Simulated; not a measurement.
Problem. Spin polarisation of the 5f10 shell in the einsteinium ion Es3+. Start: [Rn] 5f(up 5, down 5); electrons of 5f are moved from spin down to spin up, other shells keep equal spins. Calculated with a radial shooting solver on a logarithmic mesh with Libxc functionals: non-relativistic Kohn-Sham, PBEsol, spin-polarised, spherical densities, point nucleus. Estimate the energy gained and the exchange splitting at a moment of 4 Bohr magnetons.

Solution. At moment 4 the spin-polarisation energy is -2.514 eV and the 5f exchange splitting 2.518 eV, that is 0.629 eV per Bohr magneton; E = -I m^2/4 would give I = 0.628 eV.

Run times: two timed runs behind this took 0.31 s of wall time each, on one thread (processor not recorded).
